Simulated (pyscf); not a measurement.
•O–Si(F)(F)–F, doublet

Gas-phase minimum from PySCF at ωB97X-D3(BJ)/def2-SVP, one conformer. Other isomers of •O–Si(F)(F)–F were not searched in full and may lie lower. 

```
Si
F 1 1.5930
F 1 1.5935 2 110.51
F 1 1.5936 2 110.08 3 -118.43
O 1 1.6712 2 105.77 4 -121.01
```
Charge 0, spin multiplicity 2.

Properties at ωB97X-D3(BJ)/def2-SVP:

```json
{
  "harmonic_wavenumbers_unscaled": "107, 241, 343, 357, 373, 771, 981, 1020, 1036 cm⁻¹",
  "zero_point_energy": "7.5 kcal/mol",
  "rotational_symmetry_number": "1",
  "Entropy of this conformer at 298 K and 1 atm, rigid rotor and harmonic oscillator, modes under 100 cm⁻¹ raised to 100": "318.7 J/(mol K)",
  "dipole_moment": "0.09 D",
  "Spin expectation value S2": "0.752"
}
```

Single-point totals, which compare only within one level (frozen core for MP2 and CC):

```csv
level,total energy (hartree)
ωB97X-D3(BJ)/def2-TZVP,-664.62739
PBE/def2-TZVP,-664.07897
r²SCAN/def2-TZVP,-664.41540
B3LYP-D3(BJ)/def2-TZVP,-664.61429
PBE0-D3(BJ)/def2-TZVP,-664.10672
M06-2X/def2-TZVP,-664.45115
ωB97M-D3(BJ)/def2-TZVP,-664.70085
UHF/def2-TZVPP,-662.50437
MP2/def2-TZVPP,-663.54128
CCSD/def2-TZVPP,-663.55283
CCSD(T)/def2-TZVPP,-663.58308
```

The CCSD(T) − MP2 part came from the unnamed code, without density fitting, on the same reference.
